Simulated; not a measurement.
Species: AlO$_{2}$H$_{5}$, charge 0, singlet. AlO2H5 (SMILES O.[OH][AlH2]).
B3LYP-D3(BJ)/def2-TZVP minimum from the program:
```
Al
O 1 1.7449
H 2 0.9569 1 123.62
H 1 1.5839 2 117.06 3 25.48
H 1 1.5888 4 120.76 2 153.26
O 1 2.0145 4 107.55 5 111.69
H 6 0.9660 1 115.25 4 -128.44
H 6 0.9753 7 108.30 1 106.62
```
Charge 0, spin multiplicity 1.

Wanted: atomisation energy (electronic, to ground-state atoms), in kcal/mol. Open shells are spin-unrestricted; no spin-orbit coupling. CBS(X,Y): correlation extrapolated as X^-3, Hartree-Fock from the larger set. A bracket is a step between two methods taken in the basis named. Functionals run without relativity, which enters their misses. '+ core + X2C': CCSD(T) terms for core correlation (cc-pwCVTZ, 1s frozen past Ne) and scalar relativity (cc-pVTZ-DK). For partners of very few electrons the exact lower level stands in for a higher one.

CCSD(T)/CBS(cc-pV(T+d)Z,cc-pV(Q+d)Z) + [CCSDT(Q) - CCSD(T)]/cc-pV(D+d)Z + core + X2C gives 621.5 kcal/mol.

Question: How far off this value is PBE/def2-TZVPD, in which direction, and which of these levels come nearer: r2SCAN/def2-TZVPD, B3LYP/def2-TZVPD, PBE0/def2-TZVPD, wB97M-V/def2-TZVPD, CCSD(T)/CBS(cc-pV(T+d)Z,cc-pV(Q+d)Z) + core + X2C?

Answer: PBE gives 610.8 kcal/mol, 10.7 kcal/mol below it. Differences of the others: r2SCAN/def2-TZVPD -8.4; B3LYP/def2-TZVPD -13.9; PBE0/def2-TZVPD -22.4; wB97M-V/def2-TZVPD -5.7; CCSD(T)/CBS(cc-pV(T+d)Z,cc-pV(Q+d)Z) + core + X2C -0.7 kcal/mol. Nearer than PBE: r2SCAN/def2-TZVPD, wB97M-V/def2-TZVPD, CCSD(T)/CBS(cc-pV(T+d)Z,cc-pV(Q+d)Z) + core + X2C.
